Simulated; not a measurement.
Reactions of `CC1=CC1`.

Isolated molecules relaxed with PBE0-D4/def2-TZVP; ΔE leaves out vibrations. CCSD(T)/CBS is the MP2 limit (def2-TZVPP, def2-QZVPP) plus CCSD(T) − MP2 in def2-TZVPP, frozen cores. This one scheme is used for every species, atoms too. DFT in def2-TZVPP. Open shells (•) are unrestricted, without spin–orbit coupling. Spin–orbit coupling would lower the free atoms: a little for C. For Ge outer-core shells are correlated without core-valence functions, so the limit isn't a true one: a few kJ/mol of doubt a bond, and 10 to 20 or more in all where bonds break to atoms. Scalar relativity is left out up to krypton. One conformer a species, not always the lowest.

| reaction | MP2/CBS(def2) (kJ/mol) | r2SCAN-D4 (kJ/mol) | CCSD(T)/CBS(def2) (kJ/mol) |
| --- | --- | --- | --- |
| `CC1=CC1` → `C1=CC1` + `[CH2]` (triplet) | 473 | 440 | 457 |
| `CC1=CC1` → 4 C• + 6 H• | 4168 | 4126 | 4097 |
| `CC1=CC1` + H₂O → `OC1=CC1` + CH₄ | 49 | 27 | 44 |
| `CC1=CC1` + `O[SiH](S)S` → `CS[SiH](O)S` + `C1=CC1` | 32 | 36 | 32 |
| `CC1=CC1` + `[CH3][GeH3]` → `[CH3][GeH2][C]1=CC1` + CH₄ | -41 | -32 | -37 |
| `CC1=CC1` + `C=C(O)[SiH3]` → `C=C([SiH3])OC` + `C1=CC1` | 59 | 57 | 54 |
| `CC1=CC1` → `C1=CCC1` | -78 | -73 | -83 |

Largest T1 diagnostic: 0.013, for `C=C(O)[SiH3]`.

Wall-clock times of runs on species here: PBE0-D4/def2-TZVP vibrational analysis (10 runs), 0.8 s to 2.1 min each. They ran on 2 to 4 threads of various AMD EPYC and Arm Neoverse processors (where recorded). Some shared hosts; development build.
